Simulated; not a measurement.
A nudged elastic band was laid between two geometries of F3GeH + H2O (8 atoms, charge 0, multiplicity 1).

Computed with RKS PBE0-D4/def2-SVP.

| Quantity | Value |
| --- | --- |
| movable images | 7 |
| climbing image | yes |
| spring | 5.0 eV/Å² |
| optimiser | quadratic models (default) |
| start path | through a guess of the saddle point |
| force threshold | 0.03 eV/Å |
| iteration limit | 60 |
| end points | relaxed |

First end point:

```xyz
8
Properties=species:S:1:pos:R:3
Ge -0.867 0.140 -0.013
H -1.166 -0.938 1.007
F -0.305 -0.337 -1.580
F -2.390 0.835 -0.439
F -0.025 1.562 0.509
H 1.628 -0.822 -0.507
O 1.353 -0.641 0.402
H 1.773 0.202 0.622
```

Last end point:

```xyz
8
Properties=species:S:1:pos:R:3
Ge -0.221 0.790 -0.183
H -0.698 -2.414 0.015
F -0.269 0.204 -1.786
F -1.702 0.378 0.548
F -0.107 2.494 -0.287
H 0.006 -2.304 0.281
O 1.100 0.151 0.736
H 1.891 0.701 0.676
```

Problem. What changes between the two ends?

Solution. Bonds broken: Ge1–H2, H6–O7. Bonds formed: H2–H6. F3GeH + H2O becomes F3GeHO + H2.

Problem. What energy profile does the band end with?

Solution. The run converged. The highest image is number 5 of 0 to 8, 46.7 kcal/mol above the first end and 35.6 kcal/mol above the last; the last end lies 11.1 kcal/mol above the first. A vibrational analysis at the climbing image gives one clearly imaginary mode, 1406i cm⁻¹: a first-order saddle point. The orbitals stay closed-shell, which can raise the energy where a bond breaks towards radicals; this wasn't checked here.

```
image  path coordinate (Å)  energy (kcal/mol)  Ge1–H2 (Å)  H6–O7 (Å)  H2–H6 (Å)
    0                 0.00                0.0        1.51       0.97       3.18
    1                 0.78                1.8        1.51       0.96       3.06
    2                 1.56                5.7        1.51       0.96       2.81
    3                 2.34               11.1        1.52       0.96       2.42
    4                 3.12               19.8        1.55       0.97       1.83
    5                 3.90               46.7        1.78       1.21       1.05
    6                 4.57               22.2        2.18       1.74       0.78
    7                 5.23               12.2        2.68       2.23       0.76
    8                 5.90               11.1        3.25       2.73       0.76
```

Problem. What is the geometry of the highest image?

Solution. 
```xyz
8
Properties=species:S:1:pos:R:3
Ge -0.480 0.312 -0.238
H -0.449 -1.458 -0.033
F -0.505 0.086 -1.942
F -2.001 0.395 0.555
F -0.028 1.979 -0.198
H 0.490 -1.243 0.389
O 1.041 -0.228 0.744
H 1.932 0.158 0.724
```

Problem. What are the harmonic wavenumbers there?

Solution. 1406i, 82, 161, 255, 285, 310, 325, 496, 627, 720, 738, 779, 914, 1044, 1244, 1806, 1923, 3794 cm⁻¹.

The band took 23 iterations and about 11 core-minutes.

The run took 5.8 min on 2 threads of Arm Neoverse V2, with other jobs on the host, peak memory 0.24 GiB.
